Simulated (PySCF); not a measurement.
H4FGaS (SMILES S.[F][GaH2]), singlet, at a GFN2-xTB geometry (such geometries of metal compounds can be far from the true shape).

The PySCF input:
```python
from pyscf import gto, scf, dft, tdscf

mol = gto.Mole()
mol.atom = '''
    Ga    0.755697    0.218595   -0.214781
    H     1.497124    0.824491    0.986218
    H     1.319414   -0.801375   -1.216347
    F    -0.444013    1.298334   -0.917527
    S    -1.172590   -1.092284    0.889569
    H    -1.710337    0.084941    1.214117
    H    -1.775242   -1.092974   -0.301127
'''
mol.basis = '6-31g'
mol.charge = 0
mol.spin = 0
mol.verbose = 3
mol.build()

mf = dft.RKS(mol)
mf.xc = 'bhandhlyp'
mf.kernel()
td = mf.TDA()
td.nstates = 5
td.kernel()
td.analyze()
```

Q: What is the computed total energy (BHANDHLYP/6-31G, TDA (PySCF))?

A: -2424.8366 Eh

Q: Predict the HOMO-LUMO gap from BHANDHLYP/6-31G, TDA.

A: 10.03 eV

Q: Predict the lowest excitation energy found from BHANDHLYP/6-31G, TDA.

A: 7.30 eV

Q: Estimate the dipole moment that BHANDHLYP/6-31G, TDA returns for this input.

A: 2.93 D
